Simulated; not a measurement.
`PN1C[SiH2]1` + `[OH][AlH2]` → `[AlH2][O]P` + `C1N[SiH2]1`  (ligand exchange at a P–N bond)

Program: an electronic-structure code. Geometries: PBE0-D4/def2-TZVP. ΔE: electronic, gas phase. CCSD(T)/CBS adds triple-zeta CCSD(T) − MP2 to the extrapolated MP2 energy (def2 sets, frozen cores). This one scheme is used for every species. Functionals use def2-TZVPP. One conformer a species, not always the lowest.

```csv
level,ΔE (kJ/mol)
B97M-V,2.5
CCSD/def2-SVP,9.1
CCSD(T)/def2-SVP,10.4
SCS-MP2/def2-QZVPP,8.0
```

What does CCSD(T)/CBS give? (An estimate is asked.)

The calculation gave: +7.0 kJ/mol. The listed levels differ from it by -4.5, 2.1, 3.4, 1.0 kJ/mol.

Largest T1 diagnostic among the species: 0.014.

Leaving LDA and LC-ωPBE aside and taking each functional with its dispersion term where it has one, the values, not all of them listed here, spread over 9.4 kJ/mol, from B97M-V to revPBE-D4. LDA lies +4.8 kJ/mol from PBE without D4. At CCSD(T), def2-SVP lies +3.4 kJ/mol from the extrapolated value and def2-TZVPP −0.1 kJ/mol.

CCSD(T)/CBS has its own doubt, a few kJ/mol and more with outer-core shells, so smaller differences from it don't rank the levels.

Wall-clock times of runs on species here (5 to 10 atoms): CCSD(T)/def2-SVP single point (4 runs), 0.51 to 4 s each; PBE0-D4/def2-TZVP vibrational analysis (4 runs), 22 s to 3.1 min each. They ran on 2 threads of Arm Neoverse V1 or Intel Xeon Platinum 8259CL (where recorded). Some hosts were shared, so the times are rough. The program was a development build.
